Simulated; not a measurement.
A geometry optimisation was started from the structure below. F3H5Si3 (intended: SMILES F[SiH2][Si](F)(F)[SiH3]), torsions set: F1-Si2-Si3-Si6 = -120 deg, Si2-Si3-Si6-H9 = 60 deg.

```xyz
11

F     -1.5326    -2.1874    -1.4638
Si    -1.5800    -0.8480    -0.4408
Si     0.2305     0.4113    -0.7855
F     -0.2406     1.9532    -1.2789
F      1.1899    -0.2951    -1.9785
Si     1.3908     0.5576     1.1158
H     -1.5980    -1.2998     0.9582
H     -2.7874    -0.0570    -0.7208
H      1.7963    -0.7900     1.5417
H      2.5846     1.3879     0.8985
H      0.5466     1.1671     2.1540
```
Charge 0, spin multiplicity 1.

### Question
What does the optimisation end at, by PBE0/def2-TZVP, restricted as run?

### Answer
After 33 energy evaluations the energy has fallen by 14.5 kcal/mol and the intended bonds are there. The end point (C1): minimum. The set torsions now read -48, 62°.

Final geometry:
```xyz
11

F     -1.2500    -2.3506    -0.1972
Si    -1.7681    -0.8695    -0.5411
Si     0.1118     0.5583    -0.6590
F     -0.4593     2.0519    -0.7504
F      0.8709     0.2840    -2.0404
Si     1.6800     0.4430     1.0888
H     -2.6813    -0.4404     0.5490
H     -2.5083    -0.9186    -1.8273
H      2.2730    -0.9189     1.1204
H      2.7477     1.4556     0.8810
H      0.9838     0.7050     2.3760
```

Bonds are judged by distance (1.2 times the sum of covalent radii, 1.32 for bridging hydrogen, 1.5 where pieces are held stiffly; atoms across a flat four-ring of two O, N, S or halogen bridges, and doubly bridged s-block atoms, are not joined).
